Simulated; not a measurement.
CH₇AlClNSi, SMILES `[NH2][Al]([Cl])[CH2][SiH3]` at its PBE0-D4/def2-TZVP geometry, where that method's forces vanish. Charge 0, multiplicity 1.

| atom | x (Å) | y (Å) | z (Å) |
| --- | --- | --- | --- |
| N1 | -1.822 | 1.017 | -0.777 |
| Al2 | -1.157 | -0.590 | -0.525 |
| Cl3 | -2.517 | -2.192 | -0.521 |
| C4 | 0.739 | -0.881 | -0.252 |
| Si5 | 1.515 | 0.298 | 0.968 |
| H6 | -2.796 | 1.220 | -0.928 |
| H7 | -1.279 | 1.866 | -0.773 |
| H8 | 1.248 | -0.762 | -1.216 |
| H9 | 0.903 | -1.913 | 0.073 |
| H10 | 0.856 | 0.175 | 2.298 |
| H11 | 2.973 | 0.059 | 1.151 |
| H12 | 1.338 | 1.702 | 0.503 |

Q: For each bond, give half the difference of the two atoms' forces along it (eV/Å; positive pushes the atoms apart) under PBE-D4, r2SCAN-D4, B3LYP-D4, ωB97M-V in def2-TZVPP. (Estimate.)

A: the program gave:
```json
{"bond": "N1–Al2", "length (Å)": "1.757", "PBE-D4": "0.02", "r2SCAN-D4": "-0.01", "B3LYP-D4": "0.01", "ωB97M-V": "0.03"}
{"bond": "N1–H6", "length (Å)": "1.007", "PBE-D4": "0.20", "r2SCAN-D4": "0.03", "B3LYP-D4": "0.01", "ωB97M-V": "-0.01"}
{"bond": "N1–H7", "length (Å)": "1.007", "PBE-D4": "0.20", "r2SCAN-D4": "0.02", "B3LYP-D4": "-0.01", "ωB97M-V": "-0.01"}
{"bond": "Al2–Cl3", "length (Å)": "2.102", "PBE-D4": "0.10", "r2SCAN-D4": "0.01", "B3LYP-D4": "0.08", "ωB97M-V": "0.04"}
{"bond": "Al2–C4", "length (Å)": "1.937", "PBE-D4": "-0.07", "r2SCAN-D4": "-0.02", "B3LYP-D4": "0.00", "ωB97M-V": "-0.03"}
{"bond": "C4–Si5", "length (Å)": "1.865", "PBE-D4": "0.02", "r2SCAN-D4": "0.01", "B3LYP-D4": "0.13", "ωB97M-V": "0.08"}
{"bond": "C4–H8", "length (Å)": "1.097", "PBE-D4": "0.10", "r2SCAN-D4": "0.00", "B3LYP-D4": "-0.06", "ωB97M-V": "-0.05"}
{"bond": "C4–H9", "length (Å)": "1.094", "PBE-D4": "0.11", "r2SCAN-D4": "0.00", "B3LYP-D4": "-0.06", "ωB97M-V": "-0.05"}
{"bond": "Si5–H10", "length (Å)": "1.489", "PBE-D4": "0.06", "r2SCAN-D4": "-0.02", "B3LYP-D4": "-0.07", "ωB97M-V": "-0.10"}
{"bond": "Si5–H11", "length (Å)": "1.489", "PBE-D4": "0.08", "r2SCAN-D4": "-0.02", "B3LYP-D4": "-0.10", "ωB97M-V": "-0.13"}
{"bond": "Si5–H12", "length (Å)": "1.490", "PBE-D4": "0.07", "r2SCAN-D4": "-0.02", "B3LYP-D4": "-0.08", "ωB97M-V": "-0.10"}
```

B3LYP here is the variant with VWN-RPA as its local correlation; programs differ in this.

Wall times of runs on this molecule (12 atoms): PBE-D4/def2-TZVPP single point, 3.6 s; PBE0-D4/def2-TZVPP single point, 4.8 s; r2SCAN-D4/def2-TZVPP single point, 7.5 s; B3LYP-D4/def2-TZVPP single point, 8 s; wB97M-V/def2-TZVPP single point, 18 s; PBE0-D4/def2-TZVP relaxation, 37 s. They ran on 4 threads of Arm Neoverse V1. The hosts were shared, so the times are rough. The program was a development build.
